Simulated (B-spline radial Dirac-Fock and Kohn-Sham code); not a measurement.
## Binding energies of At¹⁵⁺

System: the At¹⁵⁺ ion in the configuration [Xe] 4f14 5d2; nuclear rms radius 5.5391 fm (A = 210).

The computed values come from a radial finite-basis atomic code: Dirac-Fock (average of configuration) total-energy differences with a finite nucleus, the Breit interaction including its frequency dependence, and self-energy and vacuum-polarisation corrections. Electron correlation is not included. Energies are counted from the vacuum level.

All terms are in eV, carry their sign (relaxation lowers the binding energy) and add up to the binding energy; ⟨r⟩ is the mean radius of the orbital in the initial state.

| subshell | −ε (Koopmans) | relaxation | Breit | self-energy | vacuum polarisation | binding energy | ⟨r⟩ (bohr) |
| --- | --- | --- | --- | --- | --- | --- | --- |
| K | 96685.4 | -89.55 | -365.34 | -249.52 | 55.87 | 96036.9 | 0.015 |
| L1 | 17929.2 | -50.61 | -43.54 | -38.74 | 8.26 | 17804.6 | 0.064 |
| L2 | 17223.3 | -55.82 | -71.90 | -2.02 | 0.69 | 17094.2 | 0.052 |
| L3 | 14619.4 | -51.16 | -40.65 | -3.35 | -0.26 | 14523.9 | 0.061 |
| M1 | 4672.3 | -25.49 | -8.36 | -9.06 | 1.90 | 4631.3 | 0.165 |
| M2 | 4354.6 | -26.82 | -14.17 | -0.68 | 0.17 | 4313.1 | 0.156 |
| M3 | 3760.1 | -24.31 | -7.45 | -0.86 | -0.08 | 3727.4 | 0.173 |
| M4 | 3248.8 | -27.58 | -6.26 | 0.61 | -0.09 | 3215.4 | 0.150 |
| M5 | 3124.8 | -26.72 | -4.09 | 0.29 | -0.08 | 3094.2 | 0.155 |
| N1 | 1362.6 | -7.95 | -1.88 | -2.33 | 0.49 | 1351.0 | 0.362 |
| N2 | 1222.0 | -8.00 | -3.22 | -0.13 | 0.04 | 1210.7 | 0.363 |
| N3 | 1071.2 | -6.73 | -1.49 | -0.18 | -0.03 | 1062.7 | 0.396 |
| N4 | 842.6 | -6.89 | -1.02 | 0.17 | -0.03 | 834.9 | 0.398 |
| N5 | 814.1 | -6.50 | -0.52 | 0.10 | -0.02 | 807.2 | 0.408 |
| N6 | 516.2 | -6.86 | 0.01 | 0.14 | -0.02 | 509.4 | 0.407 |
| N7 | 509.4 | -6.65 | 0.22 | 0.11 | -0.02 | 503.0 | 0.413 |
| O1 | 483.2 | -1.01 | -0.45 | -0.57 | 0.12 | 481.3 | 0.764 |
| O2 | 425.9 | -0.98 | -0.72 | -0.02 | 0.01 | 424.2 | 0.794 |
| O3 | 390.3 | -0.77 | -0.32 | -0.03 | -0.01 | 389.2 | 0.856 |
| O4,5 | 307.6 | -0.54 | -0.11 | 0.04 | -0.01 | 307.0 | 0.959 |

For the deepest level, K (1s), the Breit terms make up -0.380 % of the binding energy, QED -0.202 % and orbital relaxation -0.093 %.

Spin-orbit splittings: 2p 2570.3 eV, 3p 585.7 eV, 3d 121.3 eV, 4p 148.0 eV, 4d 27.68 eV, 4f 6.38 eV, 5p 34.97 eV.

Going to the tabulated ground configuration of the next ion removes an electron from O4,5 (5d), computed at 307.0 eV. NIST lists 311 ± 3 eV as the ionisation energy of this species (theoretical), +4.03 eV from the computed value. Where a p, d or f shell is open in either ion the computed value averages over both j values and all terms, while the table refers to the lowest levels; that difference holds spin-orbit splitting (largest in heavy or highly charged ions), term energies where several electrons share open shells, and correlation, and it can reach 10 % or more.
